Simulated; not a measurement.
Am XXX, configuration [Kr] 4d10 4f14 5s2 5p4 (the NIST ground configuration). Calculated with a radial shooting solver on a logarithmic mesh with Libxc functionals: Dirac Kohn-Sham, PBE, spin-unpolarised, spherical densities, point nucleus; open shells are shared between the two j in proportion to 2j + 1.

Unscreened Slater integrals over Kohn-Sham orbitals (hartree). Large and small components are both included.

| integral | value |
|---|---|
| F0(5p3/2,5p3/2) | 1.3690 |
| F2(5p3/2,5p3/2) | 0.73591 |
| F0(5p3/2,5p1/2) | 1.4256 |
| G2(5p3/2,5p1/2) | 0.71960 |
| F0(5p3/2,5s1/2) | 1.4382 |
| G1(5p3/2,5s1/2) | 0.92182 |
| F0(5p3/2,4f7/2) | 1.6751 |
| F2(5p3/2,4f7/2) | 0.54762 |
| G2(5p3/2,4f7/2) | 0.16228 |
| G4(5p3/2,4f7/2) | 0.15398 |
| F0(5p1/2,5p1/2) | 1.4950 |
| F0(5p1/2,5s1/2) | 1.5102 |
| G1(5p1/2,5s1/2) | 1.0421 |
| F0(5p1/2,4f7/2) | 1.7984 |
| G4(5p1/2,4f7/2) | 0.19493 |
| F0(5s1/2,5s1/2) | 1.5262 |
| F0(5s1/2,4f7/2) | 1.8261 |
| G3(5s1/2,4f7/2) | 0.21496 |
| F0(4f7/2,4f7/2) | 2.7720 |
| F2(4f7/2,4f7/2) | 1.4476 |
| F4(4f7/2,4f7/2) | 0.93919 |
| F6(4f7/2,4f7/2) | 0.68532 |

Cost: the calculation behind this took 0.15 s of wall time on one thread (processor not recorded).
